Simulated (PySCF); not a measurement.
pyrazine (C4H4N2), SMILES c1cnccn1. Atoms are numbered in the order given.

```xyz
10

C      0.0000     1.1316    -0.6991
C      0.0000     1.1316     0.6991
N      0.0000     0.0000     1.4024
C      0.0000    -1.1316     0.6991
C      0.0000    -1.1316    -0.6991
N      0.0000     0.0000    -1.4024
H      0.0000     2.0743    -1.2587
H      0.0000     2.0743     1.2587
H      0.0000    -2.0743     1.2587
H      0.0000    -2.0743    -1.2587
```
Charge 0, spin multiplicity 1.

Geometry optimised at ωB97X-D3(BJ)/def2-SVP.

Calculation: PBE0/def2-TZVP (PySCF).

ESP charges are fitted to the potential on shells at 1.4 to 2.0 van der Waals radii. Atomic charges (e):

```
atom  meta-Löwdin  Mulliken    IAO  ESP fit  Löwdin
----  -----------  --------  -----  -------  ------
C1          -0.02     -0.03  -0.04     0.15   -0.22
C2          -0.02     -0.03  -0.04     0.15   -0.22
N3          -0.22     -0.20  -0.25    -0.44    0.15
C4          -0.02     -0.03  -0.04     0.15   -0.22
C5          -0.02     -0.03  -0.04     0.15   -0.22
N6          -0.22     -0.20  -0.25    -0.44    0.15
H7           0.13      0.13   0.16     0.07    0.14
H8           0.13      0.13   0.16     0.07    0.14
H9           0.13      0.13   0.16     0.07    0.14
H10          0.13      0.13   0.16     0.07    0.14
```

Computed Mayer and Wiberg (Löwdin basis) orders of the bonds:
```tsv
bond	Mayer	Wiberg
C1–C2	1.41	1.60
C2–N3	1.49	1.79
N3–C4	1.49	1.79
C4–C5	1.41	1.60
C1–N6	1.49	1.79
C5–N6	1.49	1.79
C1–H7	0.96	0.85
C2–H8	0.96	0.85
C4–H9	0.96	0.85
C5–H10	0.96	0.85
```
